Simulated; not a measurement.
Q: These are the eigenvalues of the occupied orbitals of an atom or ion with whole-number occupations (hartree). All-electron calculation, Dirac Kohn-Sham, PBEsol, spin-unpolarised, spherical densities, point nucleus. Program: a radial shooting solver on a logarithmic mesh with Libxc functionals.

1s1/2: -4034.660
2s1/2: -747.5467
2p1/2: -720.2162
2p3/2: -594.0522
3s1/2: -187.5050
3p1/2: -175.1222
3p3/2: -146.2266
3d3/2: -126.5083
3d5/2: -120.5808
4s1/2: -47.31942
4p1/2: -41.78804
4p3/2: -34.33716
4d3/2: -25.49461
4d5/2: -24.11724
4f5/2: -12.51528
4f7/2: -12.16412
5s1/2: -10.63037
5p1/2: -8.52548
5p3/2: -6.81440
5d3/2: -3.74208
5d5/2: -3.49053
6s1/2: -1.94775
6p1/2: -1.33855
6p3/2: -1.04526
7s1/2: -0.37069
6d3/2: -0.36173

Which element is it, and in what charge state? The configuration may be excited. Open shells, if any, fill j = l - 1/2 first.

A: Z = 90, thorium, charge +1: Th+ in [Rn] 6d1 7s2. The list shows which subshells hold electrons but not how many an open one holds; the 1s level, -4034.7 hartree, gives Z - s = 89.8 by -(Z - s)^2/2, which with screening and relativity narrows Z to a few neighbours, and the depths of the outer levels then fix element, charge and occupations together.

The calculation behind this took 0.32 s (wall time) on one thread (processor not recorded).
